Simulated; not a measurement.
Which method gave which barrier?

Saddle point of C2H10SSi, singlet (C₂H₈Si (C[SiH2]C) + H₂S → CH₆SSi ([CH3][SiH2][SH]) + CH₄; bonds formed: Si1–S7, C2–H6; bonds broken: Si1–C2, H6–S7), PBE0-D4/def2-TZVP structure:

```tsv
atom	x (Å)	y (Å)	z (Å)
Si1	-0.6265	-0.1221	-0.4478
C2	0.8485	-1.3667	0.5311
H3	-0.4795	-1.1639	-1.5276
H4	-2.0251	-0.3392	-0.0156
C5	-0.0067	1.4340	-1.2598
H6	0.3478	-0.2950	1.0533
S7	-0.4057	1.1787	1.7888
H8	1.4005	-1.3914	1.4783
H9	1.5707	-1.3053	-0.2813
H10	0.2455	-2.2718	0.4659
H11	0.0020	1.3199	-2.3462
H12	1.0139	1.6436	-0.9274
H13	-0.6224	2.2865	-0.9702
H14	-1.2629	0.3928	2.4585
```

Program: an electronic-structure code. Basis: def2-TZVPP, with def2-QZVPP for the basis limit. Cores are frozen in the correlated methods. Extrapolation: Hartree–Fock as exp(−7.88 √X), correlation as X^−2.97. Four methods, as single points on the PBE0-D4 structures, gave these electronic barriers from the start structure: 45.46, 48.88, 59.58, 73.70 kcal/mol.

The methods were, in alphabetical order, BHLYP-D4, HF, PBE-D4, r2SCAN-D4. Which gave which? (A judgement: the text doesn't fix the answer.)

Computed: PBE-D4 45.46; r2SCAN-D4 48.88; BHLYP-D4 59.58; HF 73.70 kcal/mol. For comparison, CCSD(T) at an estimated basis limit (MP2 extrapolated from triple and quadruple zeta, plus CCSD(T) − MP2 in triple zeta) gives 55.03 kcal/mol.

The T1 diagnostic stays at or below 0.011.

Labels in which every atom is bracketed show which atoms are joined, not bond orders.

For scale, one of the runs: CCSD(T)/def2-TZVPP, 286 basis functions, launched by `dft run in.yaml --threads 8 --pin off --events-out ev --progress --plain --max-ram 19148MiB`. The run took 91 s on 8 CPU threads of an Arm Neoverse V2 (shared host), with 8.3 GiB of host memory at its peak.
